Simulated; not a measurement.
The multiplicity was assumed; other spin states weren't computed.

Z-matrix (Å, degrees):
```
O
Ti 1 1.8423
O 2 1.6229 1 111.84
O 2 1.8423 3 111.84 1 93.84
Ti 1 1.8423 2 94.62 3 111.69
O 5 1.6229 1 111.84 2 111.69
```
Charge 0, spin multiplicity 1.

Task: Predict the HOMO, dipole moment and LUMO from PBE0-D3(BJ)/def2-TZVP // PBE-D3(BJ)/def2-SVP run with an electronic-structure code.

Result: 
```json
{
  "HOMO": "-8.20 eV",
  "dipole_moment": "0.00 D",
  "LUMO": "-2.63 eV"
}
```
